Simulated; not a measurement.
Ionisation ladder of polonium, from Po to Po21+. Each ion is in the ground configuration listed by NIST, and IE = E(next ion) - E(this ion). Method: Dirac Kohn-Sham, exchange-only PBE, spin-unpolarised, spherical densities, finite nucleus; open shells fill j = l - 1/2 first; Fermi nuclear charge, rms radius 5.5628 fm; computed with a radial shooting solver on a logarithmic mesh with Libxc functionals.

| species | configuration | IE, Delta-SCF (eV) | <r> HOMO (bohr) | IE, NIST (eV) | kind | error (eV) |
|---|---|---|---|---|---|---|
| Po | [Hg] 6p4 | 7.400 | 3.08 | 8.418 | exp. | -1.019 |
| Po+ | [Hg] 6p3 | 14.880 | 2.80 | 19 | semi-emp. | -4.420 |
| Po2+ | [Hg] 6p2 | 26.628 | 2.35 | 27 | semi-emp. | -0.672 |
| Po3+ | [Hg] 6p1 | 36.415 | 2.24 | 36 | theory | +0.415 |
| Po4+ | [Hg] | 58.626 | 1.90 | 57 | theory | +1.626 |
| Po5+ | [Xe] 4f14 5d10 6s1 | 70.666 | 1.85 | 69 | theory | +1.566 |
| Po6+ | [Xe] 4f14 5d10 | 107.33 | 1.15 | 108 | theory | -0.7 |
| Po7+ | [Xe] 4f14 5d9 | 126.15 | 1.13 | 125 | theory | +1.1 |
| Po8+ | [Xe] 4f14 5d8 | 145.61 | 1.10 | 146 | theory | -0.5 |
| Po9+ | [Xe] 4f14 5d7 | 165.67 | 1.08 | 166 | theory | -0.3 |
| Po10+ | [Xe] 4f14 5d6 | 186.30 | 1.06 | 186 | theory | +0.3 |
| Po11+ | [Xe] 4f14 5d5 | 207.47 | 1.04 | 209 | theory | -1.5 |
| Po12+ | [Xe] 4f14 5d4 | 234.15 | 1.00 | 235 | theory | -0.9 |
| Po13+ | [Xe] 4f14 5d3 | 256.72 | 0.988 | 257 | theory | -0.3 |
| Po14+ | [Xe] 4f14 5d2 | 279.77 | 0.973 | 281 | theory | -1.2 |
| Po15+ | [Xe] 4f14 5d1 | 303.26 | 0.959 | 304 | theory | -0.7 |
| Po16+ | [Xe] 4f14 | 402.74 | 0.864 | 416 | theory | -13.3 |
| Po17+ | [Kr] 4d10 4f14 5s2 5p5 | 429.07 | 0.855 | 444 | theory | -14.9 |
| Po18+ | [Kr] 4d10 4f14 5s2 5p4 | 455.72 | 0.847 | 473 | theory | -17.3 |
| Po19+ | [Kr] 4d10 4f14 5s2 5p3 | 482.68 | 0.838 | 502 | theory | -19.3 |
| Po20+ | [Kr] 4d10 4f14 5s2 5p2 | 547.50 | 0.775 | 560 | theory | -12.5 |
| Po21+ | [Kr] 4d10 4f14 5s2 5p1 | 576.96 | 0.769 | 590 | theory | -13.0 |

Reference values: NIST Atomic Spectra Database (exp. = measured, semi-emp. = semi-empirical, theory = theoretical value adopted there). Errors are taken from the NIST values before rounding. The ionisation energy per charge of the ion left behind rises most, in proportion, at Po6+ ([Xe] 4f14 5d10), from 11.778 to 15.333 eV. Against the entries that are not theoretical the mean signed error is -12.5 % and the largest -22.9 %. Spin polarisation and multiplet splitting are left out, so open shells lie too high by an amount that depends on their filling.

Beside tabulated values, note that spin-unpolarised runs miss the spin-polarisation part of the exchange energy of open shells.

Cost: 23 timed runs behind this took 0.11 to 0.16 s of wall time each (median 0.14 s), on one thread (processor not recorded).
